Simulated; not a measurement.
Input:

Input:
```yaml
crystal:
  periodic: [false, false, false]
  atoms:
    - {symbol: K, position_ang: [-0.00000000, -0.00000000, -2.27610594]}
    - {symbol: I, position_ang: [0.00000000, 0.00000000, 0.81596251]}
basis:
  gaussian:
    orbitals: def2-TZVPD
hamiltonian:
  xc: {name: B2PLYP}
total_charge: -1
magnetization: {spin_polarized: true, initial_magnetization: 1}
correlation: {electrons: outside_noble_gas}
```

Problem. What final total energy does it print?

Solution. -897.26583 Eh (B2PLYP/def2-TZVPD). The basis has 95 functions.
